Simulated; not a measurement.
Values are calculated unless marked as measured or tabulated.
U, 92 electrons, occupied as [Rn] 5f4 7s2 (not the ground configuration).

Code: a radial shooting solver on a logarithmic mesh with Libxc functionals. Model: Dirac Kohn-Sham, BLYP, spin-unpolarised, spherical densities, point nucleus; open shells fill j = l - 1/2 first.

Energy parts (eV):
| part | energy |
|---|---|
| total | -764210.96 |
| kinetic | 937994.90 |
| electron-nucleus | -1974485.34 |
| Hartree | 285346.29 |
| exchange-correlation | -13066.81 |

Orbitals (lengths in bohr, moments of r in powers of bohr):
| orbital | occ. | eigenvalue (eV) | <r> | small-component weight |
|---|---|---|---|---|
| 1s1/2 | 2 | -115840.7 | 0.01364 | 1.28e-01 |
| 2s1/2 | 2 | -21629.80 | 0.05648 | 3.01e-02 |
| 2p1/2 | 2 | -20851.61 | 0.04575 | 3.02e-02 |
| 2p3/2 | 4 | -17020.77 | 0.05599 | 2.55e-02 |
| 3s1/2 | 2 | -5455.731 | 0.1471 | 1.03e-02 |
| 3p1/2 | 2 | -5103.238 | 0.1382 | 1.03e-02 |
| 3p3/2 | 4 | -4220.547 | 0.1566 | 8.89e-03 |
| 3d3/2 | 4 | -3664.569 | 0.1351 | 8.79e-03 |
| 3d5/2 | 6 | -3485.594 | 0.1405 | 8.44e-03 |
| 4s1/2 | 2 | -1386.251 | 0.3199 | 3.74e-03 |
| 4p1/2 | 2 | -1227.693 | 0.3183 | 3.64e-03 |
| 4p3/2 | 4 | -997.5741 | 0.3549 | 3.11e-03 |
| 4d3/2 | 4 | -745.7037 | 0.3517 | 2.90e-03 |
| 4d5/2 | 6 | -703.4172 | 0.3626 | 2.77e-03 |
| 4f5/2 | 6 | -372.4130 | 0.3521 | 2.43e-03 |
| 4f7/2 | 8 | -361.4005 | 0.3576 | 2.38e-03 |
| 5s1/2 | 2 | -304.2909 | 0.6677 | 1.20e-03 |
| 5p1/2 | 2 | -242.8691 | 0.6952 | 1.10e-03 |
| 5p3/2 | 4 | -188.4943 | 0.7749 | 9.22e-04 |
| 5d3/2 | 4 | -98.9826 | 0.8707 | 7.28e-04 |
| 5d5/2 | 6 | -90.9677 | 0.8993 | 6.88e-04 |
| 6s1/2 | 2 | -44.7008 | 1.488 | 2.84e-04 |
| 6p1/2 | 2 | -27.3365 | 1.677 | 2.23e-04 |
| 6p3/2 | 4 | -18.8736 | 1.935 | 1.67e-04 |
| 7s1/2 | 2 | -3.6907 | 4.243 | 3.23e-05 |
| 5f5/2 | 4 | -0.6865 | 1.664 | 2.62e-04 |

The highest occupied level is 5f5/2 at -0.687 eV. Summed over all electrons, <r^2> = 103.3 bohr^2, which gives a Langevin (diamagnetic) susceptibility term of -81.8 x 10^-6 cm^3/mol. The density falls to 0.001 e/bohr^3 at r = 5.33 bohr.

The run behind this took 0.29 s of wall time on one thread (processor not recorded).
